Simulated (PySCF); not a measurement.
**How good is the calculation?**

Structure with atom numbers: `[CH3:1][NH:2][CH2:3][c:4]1[cH:5][cH:6][cH:7][cH:8][cH:9]1`. Hydrogens are named by the atom that carries them.

Published estimates (parent shift plus substituent increments) and measurements: δ 13C C5/C9 128.2; C6/C8 128.2; C7 126.7 ppm (estimated from measurements, as parent shift plus tabulated substituent increment; solution, not stated per compound (mostly CDCl3 or CCl4); Pretsch, Buehlmann, Badertscher, Structure Determination of Organic Compounds, 4th ed. (2009)).

- GFN2-xTB structure
- σ from GIAO-PBE0/pcSseg-1
- run in PySCF
- a single conformation, rapidly exchanging positions averaged, no relativistic terms, in vacuum

(1) How close does the calculation come?

(2) How far are the unscaled 13C shifts from the references?

## Answers

(1) 
Reference values: estimated from measurements, as parent shift plus tabulated substituent increment (solution, not stated per compound (mostly CDCl3 or CCl4); Pretsch, Buehlmann, Badertscher, Structure Determination of Organic Compounds, 4th ed. (2009)).
```
atoms  quantity  reference  computed  computed, scaled
C5/C9     δ 13C      128.2     135.4             129.7
C6/C8     δ 13C      128.2     133.6             128.0
   C7     δ 13C      126.7     132.7             127.2
```

Computed shifts are σ(ref) − σ with the named reference compound (TMS for H and C) calculated as an isolated molecule at the same level. The measured values may be among those fitted. Scaled to experiment by linear calibration (H and C: mostly CDCl3 data, vs TMS): 13C: δ = 179.97 − 0.974σ (rms 2.1 ppm, 958 shifts, 2.3 ppm with the 13 outliers that the fit left out). A few per cent of atoms miss by over 2 rms, more outside the fitted compound classes.

(2) Mean signed difference +6.20 ppm, mean absolute 6.20 ppm over 3 comparisons; the largest is +7.2 ppm at C5/C9 (aromatic CH).

Time and hardware: the PBE0/pcSseg-1 NMR shielding run behind this (20 atoms in its input) took 40 s (wall time) on one thread (processor not recorded).
